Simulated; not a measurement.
Program: an electronic-structure code. Geometries: PBE0-D4/def2-TZVP. ΔE: electronic, gas phase. CCSD(T)/CBS is the MP2 limit (def2-TZVPP, def2-QZVPP) plus CCSD(T) − MP2 in def2-TZVPP, frozen cores. This one scheme is used for every species. DFT in def2-TZVPP. B3LYP here is the variant with VWN-RPA as its local correlation; programs differ in this. HSE06 is defined as in plane-wave codes. One conformer a species, not always the lowest.

`CC[N](C)[AlH2]` + `[OH][AlH][Cl]` → `C[O][AlH][Cl]` + `C[N](C)[AlH2]`  (substitution at a C–C bond)

```json
{"level": "PBE-D4", "ΔE (kJ/mol)": "57.7", "difference from CCSD(T)/CBS": "-5.8"}
{"level": "revPBE-D4", "ΔE (kJ/mol)": "58.5", "difference from CCSD(T)/CBS": "-5.0"}
{"level": "BLYP-D4", "ΔE (kJ/mol)": "50.2", "difference from CCSD(T)/CBS": "-13.3"}
{"level": "r2SCAN-D4", "ΔE (kJ/mol)": "58.8", "difference from CCSD(T)/CBS": "-4.7"}
{"level": "B97M-V", "ΔE (kJ/mol)": "58.0", "difference from CCSD(T)/CBS": "-5.5"}
{"level": "PBE0-D4", "ΔE (kJ/mol)": "59.4", "difference from CCSD(T)/CBS": "-4.1"}
{"level": "B3LYP-D4", "ΔE (kJ/mol)": "51.9", "difference from CCSD(T)/CBS": "-11.6"}
{"level": "r2SCANh-D4", "ΔE (kJ/mol)": "59.4", "difference from CCSD(T)/CBS": "-4.1"}
{"level": "r2SCAN0-D4", "ΔE (kJ/mol)": "60.2", "difference from CCSD(T)/CBS": "-3.3"}
{"level": "CAM-B3LYP-D4", "ΔE (kJ/mol)": "52.6", "difference from CCSD(T)/CBS": "-10.9"}
{"level": "ωB97X-V", "ΔE (kJ/mol)": "55.8", "difference from CCSD(T)/CBS": "-7.7"}
{"level": "ωB97M-V", "ΔE (kJ/mol)": "59.5", "difference from CCSD(T)/CBS": "-4.0"}
{"level": "B2PLYP", "ΔE (kJ/mol)": "54.2", "difference from CCSD(T)/CBS": "-9.3"}
{"level": "PBE-QIDH", "ΔE (kJ/mol)": "62.1", "difference from CCSD(T)/CBS": "-1.4"}
{"level": "PBE", "ΔE (kJ/mol)": "55.2", "difference from CCSD(T)/CBS": "-8.3"}
{"level": "BLYP", "ΔE (kJ/mol)": "44.9", "difference from CCSD(T)/CBS": "-18.6"}
{"level": "r2SCAN", "ΔE (kJ/mol)": "58.1", "difference from CCSD(T)/CBS": "-5.4"}
{"level": "PBE0", "ΔE (kJ/mol)": "57.3", "difference from CCSD(T)/CBS": "-6.2"}
{"level": "r2SCANh", "ΔE (kJ/mol)": "58.7", "difference from CCSD(T)/CBS": "-4.8"}
{"level": "r2SCAN0", "ΔE (kJ/mol)": "59.4", "difference from CCSD(T)/CBS": "-4.1"}
{"level": "HSE06", "ΔE (kJ/mol)": "57.2", "difference from CCSD(T)/CBS": "-6.3"}
{"level": "BHLYP", "ΔE (kJ/mol)": "49.6", "difference from CCSD(T)/CBS": "-13.9"}
{"level": "CAM-B3LYP", "ΔE (kJ/mol)": "50.6", "difference from CCSD(T)/CBS": "-12.9"}
{"level": "LC-ωPBE", "ΔE (kJ/mol)": "58.0", "difference from CCSD(T)/CBS": "-5.5"}
{"level": "RPA@PBE/def2-TZVPP", "ΔE (kJ/mol)": "54.6", "difference from CCSD(T)/CBS": "-8.9"}
{"level": "HF/def2-SVP", "ΔE (kJ/mol)": "34.3", "difference from CCSD(T)/CBS": "-29.2"}
{"level": "MP2/def2-SVP", "ΔE (kJ/mol)": "56.1", "difference from CCSD(T)/CBS": "-7.4"}
{"level": "CCSD/def2-SVP", "ΔE (kJ/mol)": "48.8", "difference from CCSD(T)/CBS": "-14.7"}
{"level": "CCSD(T)/def2-SVP", "ΔE (kJ/mol)": "50.0", "difference from CCSD(T)/CBS": "-13.5"}
{"level": "HF/def2-TZVPP", "ΔE (kJ/mol)": "42.9", "difference from CCSD(T)/CBS": "-20.6"}
{"level": "MP2/def2-TZVPP", "ΔE (kJ/mol)": "66.2", "difference from CCSD(T)/CBS": "2.7"}
{"level": "SCS-MP2/def2-TZVPP", "ΔE (kJ/mol)": "59.1", "difference from CCSD(T)/CBS": "-4.4"}
{"level": "CCSD/def2-TZVPP", "ΔE (kJ/mol)": "58.8", "difference from CCSD(T)/CBS": "-4.7"}
{"level": "CCSD(T)/def2-TZVPP", "ΔE (kJ/mol)": "60.7", "difference from CCSD(T)/CBS": "-2.8"}
{"level": "HF/def2-QZVPP", "ΔE (kJ/mol)": "42.5", "difference from CCSD(T)/CBS": "-21.0"}
{"level": "MP2/def2-QZVPP", "ΔE (kJ/mol)": "67.7", "difference from CCSD(T)/CBS": "4.2"}
{"level": "SCS-MP2/def2-QZVPP", "ΔE (kJ/mol)": "60.7", "difference from CCSD(T)/CBS": "-2.8"}
{"level": "HF/CBS(def2)", "ΔE (kJ/mol)": "42.5", "difference from CCSD(T)/CBS": "-21.0"}
{"level": "MP2/CBS(def2)", "ΔE (kJ/mol)": "69.0", "difference from CCSD(T)/CBS": "5.5"}
{"level": "CCSD/CBS(def2)", "ΔE (kJ/mol)": "61.6", "difference from CCSD(T)/CBS": "-1.9"}
{"level": "CCSD(T)/CBS", "ΔE (kJ/mol)": "63.5", "difference from CCSD(T)/CBS": "0"}
```

Largest T1 diagnostic among the species: 0.012.

In def2-TZVPP, CCSD(T) changes the Hartree–Fock value by +17.8 kJ/mol (the triples alone add +1.9 kJ/mol) and MP2 changes it by +23.3 kJ/mol. Leaving LDA and LC-ωPBE aside and taking each functional with its dispersion term where it has one, the values spread over 11.9 kJ/mol, from BLYP-D4 to PBE-QIDH. LDA lies +9.1 kJ/mol from PBE without D4.

CCSD(T)/CBS has its own doubt, a few kJ/mol and more with outer-core shells, so smaller differences from it don't rank the levels.

Wall times of runs on species here (5 to 15 atoms): BLYP-D4/def2-TZVPP single point (4 runs), 0.55 to 4.5 s each; CAM-B3LYP-D4/def2-TZVPP single point (4 runs), 1 to 6.5 s each; r2SCAN-D4/def2-TZVPP single point (4 runs), 1.4 to 8.5 s each; wB97X-V/def2-TZVPP single point (4 runs), 2.1 to 13 s each; MP2/def2-QZVPP single point (2 runs), 14 to 25 s each; PBE0-D4/def2-TZVP vibrational analysis (4 runs), 18 s to 5.2 min each. They ran on 2 to 4 threads (processor not recorded). The program was a development build.
